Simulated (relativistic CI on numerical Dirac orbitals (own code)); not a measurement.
**Pu⁵⁺: 6s photoemission**

Computed with this model: Dirac-Coulomb-Breit CI, separate exchange-only KLI orbitals for each configuration, QED by a radiative potential, multiplet model of photoemission in the sudden approximation, unscaled Slater integrals; configurations [Rn] 5f3 → [Xe] 4f14 5d10 5f3 6s 6p6; 300 K; Lorentzian 2 eV and Gaussian 0.6 eV FWHM. Energies are those of the free ion, without screening or charge transfer. The energies are binding energies and can lie tens of eV above those of solids. Without intra-shell correlation the exchange splitting of an s hole comes out too large, often by half or more. S is read from ⟨S²⟩ = S(S + 1).

Computed curve for free ion, scaled to 100 at the maximum (points under 2 are left out and the grid is thinned):

```csv
Energy (eV),Intensity
105.4,2.1
105.8,2.3
106.0,2.4
106.4,2.6
106.6,2.8
107.0,3.1
107.2,3.3
107.6,3.8
107.8,4.0
108.2,4.6
108.4,5.0
108.8,5.8
109.0,6.3
109.4,7.6
109.6,8.3
110.0,10.2
110.2,11.4
110.6,14.5
110.8,16.6
111.2,22.1
111.6,30.7
111.8,36.6
112.2,53.0
112.4,63.4
112.8,85.8
113.0,94.7
113.4,100.0
113.6,95.7
114.0,78.2
114.2,68.4
114.6,52.5
114.8,47.3
115.2,42.1
115.4,41.6
115.8,43.2
116.0,44.6
116.4,46.8
116.6,46.9
117.0,43.7
117.2,40.3
117.6,31.8
118.0,23.5
118.2,20.1
118.6,14.8
118.8,12.9
119.2,10.0
119.4,8.9
119.8,7.2
120.0,6.5
120.4,5.4
120.6,5.0
121.0,4.2
121.2,3.9
121.6,3.4
121.8,3.2
122.2,2.8
122.4,2.7
122.8,2.4
123.0,2.3
123.4,2.1
```

The ground state has S = 1.39, and the centroid lies at 114.33 eV.
